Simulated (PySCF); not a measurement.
BFH5NO2, neutral, multiplicity 1. Atoms are numbered in the order given.

```xyz
10

B     -0.1603     0.0600     0.1108
F      0.1428     1.4244     0.1928
O     -0.0263    -0.6183     1.3480
H      0.3050    -0.0126     2.0204
O     -1.2907    -0.2839    -0.6643
H     -2.0275    -0.4868    -0.0779
N      1.1033    -0.5035    -0.9056
H      1.0561    -1.5228    -0.9519
H      2.0246    -0.2263    -0.5629
H      0.9705    -0.1286    -1.8473
```
Charge 0, spin multiplicity 1.

Geometry optimised at B3LYP-D3(BJ)/def2-SVP. The structure was generated by enumeration; whether it is a known compound was not checked. The values are those of a single conformer.

These are B3LYP/def2-TZVP (PySCF) values and carry that method's errors.

Atomic charges (e):

```tsv
atom	IAO	meta-Löwdin
B1	___	0.57
F2	___	-0.42
O3	-0.67	-0.63
H4	0.36	0.34
O5	-0.67	-0.63
H6	0.36	0.34
N7	___	-0.37
H8	0.30	0.27
H9	0.29	0.26
H10	0.30	0.26
```

**Question.** Some entries are withheld; supply them. (The exact figures need the calculation; the answer reports its results.)

**Answer.** 
- B1, IAO: 0.66
- F2, IAO: -0.44
- N7, IAO: -0.50

Computed Mayer and Wiberg (Löwdin basis) orders of the bonds:
| bond | Mayer | Wiberg |
|---|---|---|
| B1–F2 | 1.03 | 1.85 |
| B1–O3 | 1.19 | 1.82 |
| O3–H4 | 0.89 | 0.97 |
| B1–O5 | 1.18 | 1.83 |
| O5–H6 | 0.89 | 0.97 |
| B1–N7 | 0.55 | 0.94 |
| N7–H8 | 0.92 | 0.92 |
| N7–H9 | 0.92 | 0.93 |
| N7–H10 | 0.91 | 0.92 |
